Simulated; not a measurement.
The input (input.yaml):

```yaml
crystal:
  periodic: [false, false, false]
  atoms:
    - { symbol: Ga, position_ang: [0.058381, -0.107806, -0.066679] }
    - { symbol: H, position_ang: [-0.026024, -0.115896, 1.511197] }
    - { symbol: C, position_ang: [1.839585, -0.111445, -0.95534] }
    - { symbol: H, position_ang: [2.175422, -1.137414, -1.141798] }
    - { symbol: H, position_ang: [1.796911, 0.39519, -1.922927] }
    - { symbol: H, position_ang: [2.603322, 0.375511, -0.34579] }
    - { symbol: C, position_ang: [-1.680745, -0.130548, -1.045626] }
    - { symbol: H, position_ang: [-2.188217, -1.071697, -0.80734] }
    - { symbol: H, position_ang: [-2.314654, 0.650486, -0.613817] }
    - { symbol: C, position_ang: [-1.573956, 0.04233, -2.56613] }
    - { symbol: H, position_ang: [-2.555252, 0.007062, -3.046914] }
    - { symbol: H, position_ang: [-1.125194, 1.003472, -2.830326] }
    - { symbol: H, position_ang: [-0.962359, -0.736812, -3.029078] }
    - { symbol: Cl, position_ang: [0.059244, 2.9265, 1.556058] }
    - { symbol: H, position_ang: [0.015035, 1.682069, 2.008008] }
basis:
  gaussian: { orbitals: def2-SVP }
hamiltonian:
  xc: hf
relax:
  f_tol: 0.03
  max_steps: 50
```

Command:

```bash
$ dft run input.yaml --threads 4 --pin off --max-ram 5120MiB --backend cpu --events-out ev --progress --plain --runs-dir out
```

Hardware: 4 threads of Arm Neoverse V2, with other jobs on the host.

Problem. Roughly how long does this run take, and how much memory?

Solution. 31 s, with a peak of 0.42 GiB, for 22 ionic steps.
